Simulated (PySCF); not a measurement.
Isomers of C8H11P and their computed core-level spectra.

Method used: delta-SCF UKS SCAN, pcX-2 on the ionised atom, pcseg-1 elsewhere, spin-free X2C in PySCF. Geometries: PBE0-D3(BJ)/def2-SVP; isolated species, one conformer each.

Line lists (1s up to Mg, 2p3/2 beyond; areas count atoms within a level, one atom standing for each set equivalent by bonding):
1. C 1s: 289.82 (area 1), 289.84 (area 1), 289.91 (area 1), 290.36 (area 1), 290.49 (area 1), 290.52 (area 1), 290.71 (area 1), 290.95 (area 1) eV; P 2p3/2: 135.81 eV
2. C 1s: 289.82 (area 2), 289.94 (area 2), 290.08 (area 1), 290.18 (area 1), 290.38 (area 1), 290.74 (area 1) eV; P 2p3/2: 135.87 eV
3. C 1s: 289.97 (area 1), 289.99 (area 1), 290.20 (area 1), 290.24 (area 1), 290.28 (area 1), 290.32 (area 2), 290.61 (area 1) eV; P 2p3/2: 135.52 eV
4. C 1s: 289.94 (area 1), 289.96 (area 1), 289.97 (area 2), 290.09 (area 2), 290.22 (area 2) eV; P 2p3/2: 135.86 eV

Structures:
A. `CC(C)c1ccccp1`
B. `C=CP1C=CC(C=C1)C`
C. `C#CCP1CCC=C1C`
D. `CP(C)C1=CC=CC=C1`

Task: Which list belongs to which compound?

Result: 
- 1 = C: no other candidate has these counts of sites. C 1s: 289.82 terminal alkyne carbon, 289.84 alkene CH carbon, 289.91 fully substituted alkene carbon, 290.36 sp3 carbon bound to phosphorus, 290.49 alkyne carbon, 290.52 allylic carbon, 290.71 allylic carbon, 290.95 sp3 carbon bound to phosphorus; P 2p3/2: 135.81 phosphine phosphorus.
- 2 = B: no other candidate has these counts of sites. C 1s: 289.82 alkene CH carbon (×2), 289.94 alkene CH carbon (×2), 290.08 alkene CH carbon, 290.18 terminal =CH2 carbon, 290.38 methyl carbon, 290.74 allylic carbon; P 2p3/2: 135.87 phosphine phosphorus.
- 3 = A: no other candidate has these counts of sites. C 1s: 289.97 aromatic CH carbon, 289.99 substituted aromatic carbon, 290.20 aromatic CH carbon, 290.24 aromatic CH carbon, 290.28 aromatic CH carbon, 290.32 methyl carbon (×2), 290.61 benzylic-type carbon; P 2p3/2: 135.52 phosphorus bonded to 2 C.
- 4 = D: no other candidate has these counts of sites. C 1s: 289.94 substituted aromatic carbon, 289.96 aromatic CH carbon, 289.97 aromatic CH carbon (×2), 290.09 aromatic CH carbon (×2), 290.22 sp3 carbon bound to phosphorus (×2); P 2p3/2: 135.86 phosphine phosphorus.

Spin–orbit coupling isn't in the SCF: each 2p doublet comes from a relaxed spin-free hole plus a matrix of the shell (mean-field spin–orbit coupling and the ground-state 2p splitting), with 2p3/2 averaged over its two sublevels. 3 of these hole states are spin-contaminated (⟨S²⟩ up to 0.87, against 0.75; counted from 0.85) and less certain.

Run times: 4 timed runs behind this (inputs of 20 atoms) needed 2.6 to 6.9 min of wall time each, on one thread of Arm Neoverse V1 or Arm Neoverse V2 (where recorded). Some hosts were shared with other jobs, which can slow a run.
